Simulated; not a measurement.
Input (HSE06/def2-TZVPD):

Input:
```yaml
crystal:
  periodic: [false, false, false]
  atoms:
    - {symbol: Li, position_ang: [-0.00000000, -0.00000000, -1.71438741]}
    - {symbol: Cl, position_ang: [0.00000000, 0.00000000, 0.30253895]}
basis:
  gaussian:
    orbitals: def2-TZVPD
hamiltonian:
  xc: {name: HSE06}
output: {forces: true}
```

End of the output:

```
473 factors; their error is unknown
integrals: 0.04 GiB planned
56 factors; integrals over basis functions are off by at most 1.1e-5 eV
mean field: 0.13 GiB planned
mean field evaluation 1: about -12723.4170 eV, gradient 2.2e1 eV
mean field evaluation 2: about -12722.7140 eV, gradient 2.9e1 eV
mean field evaluation 4: about -12724.7958 eV, gradient 8.2e-1 eV
mean field evaluation 8: about -12724.8254 eV, gradient 1.3e-3 eV
mean field -12724.82543797 eV, -467.6287096491 hartree, gradient 2.1e-5 eV, S^2 0.000000; 0 other end points of the search recorded, 0 dependent functions left out
the calculation of the forces begins
reference -12724.82548016 eV, -467.6287111992 hartree; 10, 10 occupied and 53, 53 virtual orbitals, 473 factors
Total energy: -12724.82548016 eV, -467.6287111992 hartree
Atom 0 at    -0.000000    -0.000000    -1.714387 Å, force     0.000000     0.000000    -0.027710 eV/Å
Atom 1 at     0.000000     0.000000     0.302539 Å, force    -0.000000    -0.000000     0.027710 eV/Å
Dipole moment:    -0.000000    -0.000000    -1.457443 e Å
```
